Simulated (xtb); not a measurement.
H2Cl4Ga2, singlet, at the geometry of the source list (GFN-xTB shapes and energies of metal compounds can be far from the true ones). Base run: GFN2-xTB in xtb.

The xtb input:
```
$ xtb mol.xyz --gfn 2 --json

# file mol.xyz
8

Ga     1.33180000     0.00000000    -0.00000000
Ga    -1.33180000     0.00000000     0.00000000
H      0.00000000     1.28520000    -0.00000000
Cl     2.20760000    -0.00000000     1.86910000
Cl     2.20760000    -0.00000000    -1.86910000
H      0.00000000    -1.28520000    -0.00000000
Cl    -2.20760000    -0.00000000     1.86910000
Cl    -2.20760000    -0.00000000    -1.86910000
```

Variants of this job, named by their change:

```
change           ΔE vs base (kcal/mol)  HOMO-LUMO gap (eV)  G_solv (kcal/mol)  SCF cycles
---------------  ---------------------  ------------------  -----------------  ----------
base                             0.000                3.54                  -          12
alpb = acetone                   -7.58                3.55              -7.59          12
gbsa = methanol                      ?                   ?                  ?          14
etemp = 3000                    -0.043                3.54                  -          12
alpb = benzene                   -7.67                3.54              -7.67          12
etemp = 1000                     0.000                3.54                  -          12
alpb = ch2cl2                    -8.04                3.54              -8.04          12
```

### Question
Some entries are withheld; supply them.

### Answer

- gbsa = methanol, ΔE vs base (kcal/mol): -4.97
- gbsa = methanol, HOMO-LUMO gap (eV): 3.59
- gbsa = methanol, G_solv (kcal/mol): -5.01

ALPB and GBSA are two models with their own fitted parameters for each solvent, which aren't always the measured dielectric constant.
